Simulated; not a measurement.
Results of the Gaussian-basis code of the program.

A structure relaxed at PBE0-D4/def2-TZVP, charge 0, multiplicity 1:

```xyz
9

F    -0.4514    1.9819   -0.5768
C    -1.2813    0.9706   -0.1563
S    -0.9477   -0.5889   -0.9981
Sn    1.2128   -1.0491   -0.0793
Cl    0.9558   -0.8563    2.2340
H    -2.3106    1.2355   -0.4062
H    -1.1659    0.8607    0.9231
H     2.3825    0.1070   -0.4999
H     1.6058   -2.6616   -0.4406
```

Problem. Give its formula and SMILES.

Solution. CH4ClFSSn, `FC[S][SnH2][Cl]`.

Problem. Summarise the bond lengths by kind.

Solution. 1 × C–F 1.374 Å; 1 × C–S 1.803 Å; 2 × C–H 1.091 to 1.092 Å; 1 × S–Sn 2.393 Å; 1 × Cl–Sn 2.335 Å; 2 × H–Sn 1.698 to 1.699 Å.

Wall-clock time of a run on this molecule (9 atoms): PBE0-D4/def2-TZVP relaxation, 91 s. It ran on 4 threads of Arm Neoverse N1. The host was shared, so the time is rough. The program was a development build.
